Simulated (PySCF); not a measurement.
A side-by-side comparison of computed properties.

First species: C3H7B.
SMILES: `BCC=C`

Second species: C₄H₇FO₂S.
Geometry (PBE0-D3(BJ)/def2-SVP, Å), atoms numbered from 1 in this order:
```xyz
15
C4H7FO2S angstrom
O     -0.9025    1.8502    1.4504
S     -0.5701    1.3015    0.1440
O     -0.8303    2.0250   -1.0980
C     -1.2059   -0.3998   -0.0235
C      0.0242   -1.2993    0.0308
C      1.1861   -0.5195   -0.5963
C      1.2139    0.8218    0.0954
F      1.6803    0.7104    1.3657
H     -1.7138   -0.4230   -0.9976
H     -1.9293   -0.5580    0.7860
H     -0.1538   -2.2547   -0.4825
H      0.2742   -1.5257    1.0782
H      2.1530   -1.0305   -0.4799
H      1.0121   -0.3572   -1.6723
H      1.7408    1.6275   -0.4382
```

Levels: wB97X-D/def2-SVPD for HOMO energy, LUMO energy, HOMO–LUMO gap and static isotropic polarisability; TDDFT wB97X-D/def2-SVPD for lowest singlet excitation; TDA wB97X-D/def2-SVPD for lowest triplet excitation (Tamm–Dancoff); ΔSCF wB97X-D/def2-SVPD for vertical ionisation energy. Geometries: PBE0-D3(BJ)/def2-SVP. Each species is one conformer at its optimised geometry, gas phase, non-relativistic unless stated. Electronic properties by PySCF.

Dipoles, sizes and rotational constants follow the conformer. The torsions of the flexible species, by atom-mapped SMILES:
- `[BH2:1][CH2:2][CH:3]=[CH2:4]`: B1–C2–C3–C4 -130°

The conformers of `O=S1(=O)CCC[C@@H]1F` aren't listed.

```csv
property,column X,column Y
HOMO energy,-10.13 eV,-9.12 eV
LUMO energy,1.83 eV,0.69 eV
HOMO–LUMO gap,11.96 eV,9.81 eV
lowest singlet excitation,7.59 eV,5.40 eV
lowest triplet excitation (Tamm–Dancoff),7.27 eV,4.46 eV
static isotropic polarisability,71.3 au,53.7 au
vertical ionisation energy,10.38 eV,9.49 eV
```

Q: Which column belongs to which species?

A: Column X is the second species and column Y the first. The first has 11 atoms and 30 electrons, the second 15 and 72.

Q: How does each property change from the first species to the second?

A: HOMO energy -1.01 eV; LUMO energy +1.14 eV; HOMO–LUMO gap +2.15 eV; lowest singlet excitation +2.19 eV; lowest triplet excitation (Tamm–Dancoff) +2.81 eV; static isotropic polarisability +17.6 au; vertical ionisation energy +0.89 eV.

On the first: The 10 singlets span 5.40 to 8.84 eV, and their oscillator strengths add up to 0.56. No computed singlet falls in the visible range (750 to 380 nm, 1.65 to 3.26 eV); S1 lies 2.14 eV above its blue end.

On the second: No computed singlet falls in the visible range (750 to 380 nm, 1.65 to 3.26 eV); S1 lies 4.33 eV above its blue end. The ΔSCF ionisation energy exceeds −ε(HOMO) by 0.25 eV with wB97X-D.

Run times: of two timed runs behind this (TDDFT wB97X-D/def2-SVPD; inputs of 11 to 15 atoms), the shorter took 34 s of wall time and the longer 3.2 min, on one thread (processor not recorded).
